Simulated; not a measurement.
Reactions of BrClF₂Hf (`[F][Hf]([F])([Cl])[Br]`).

Isolated molecules relaxed with PBE0-D4/def2-TZVP; ΔE leaves out vibrations. CCSD(T)/CBS adds triple-zeta CCSD(T) − MP2 to the extrapolated MP2 energy (def2 sets, frozen cores). This one scheme is used for every species. Functionals use def2-TZVPP. B3LYP here is the variant with VWN-RPA as its local correlation; programs differ in this. Elements past krypton have def2 core potentials. For Br, Hf outer-core shells are correlated without core-valence functions, which leaves a few kJ/mol of doubt a bond. Scalar relativity is left out up to krypton. One conformer a species, not always the lowest.

```tsv
reaction	B97M-V (kcal/mol)	r2SCAN-D4 (kcal/mol)	B3LYP-D4 (kcal/mol)	CCSD(T)/CBS(def2) (kcal/mol)
`[F][Hf]([F])([Cl])[Br]` + `CB(O)[SiH3]` → `[OH][Hf]([F])([Cl])[Br]` + `CB(F)[SiH3]`	9.4	9.3	8.4	7.9
`[F][Hf]([F])([Cl])[Br]` + NH₃ → `[NH2][Hf]([F])([F])[Cl]` + HBr	22.2	21.9	20.5	21.6
`[F][Hf]([F])([Cl])[Br]` + H₂O → `[OH][Hf]([F])([F])[Br]` + HCl	5.9	5.5	4.5	5.4
`[F][Hf]([F])([Cl])[Br]` + NH₃ → `[NH2][Hf]([F])([Cl])[Br]` + H–F	28.1	26.6	25.7	23.5
`[F][Hf]([F])([Cl])[Br]` + H₂S → `[F][Hf]([F])([SH])[Cl]` + HBr	15.8	16.0	16.1	16.5
`[F][Hf]([F])([Cl])[Br]` + H–F → `[F][Hf]([F])([F])[Br]` + HCl	-5.5	-5.3	-5.5	-3.3
`[F][Hf]([F])([Cl])[Br]` + `BN` → `[NH2][Hf]([F])([Cl])[Br]` + `BF`	27.0	27.0	25.9	24.5
```

Largest T1 diagnostic: 0.016, for `[F][Hf]([F])([SH])[Cl]`.

Wall times of runs on species here (2 to 11 atoms): PBE0-D4/def2-TZVPP single point (17 runs), 0.15 to 4.3 s each on 2 to 4 threads; PBE0-D4/def2-TZVP vibrational analysis (17 runs), 0.8 s to 3.1 min each on 2 to 4 threads, plus one NVIDIA H100 GPU for one of the runs. They ran on various AMD EPYC, Arm Neoverse and Intel Xeon processors (where recorded). Some hosts and some GPUs were shared, and the program was a development build.
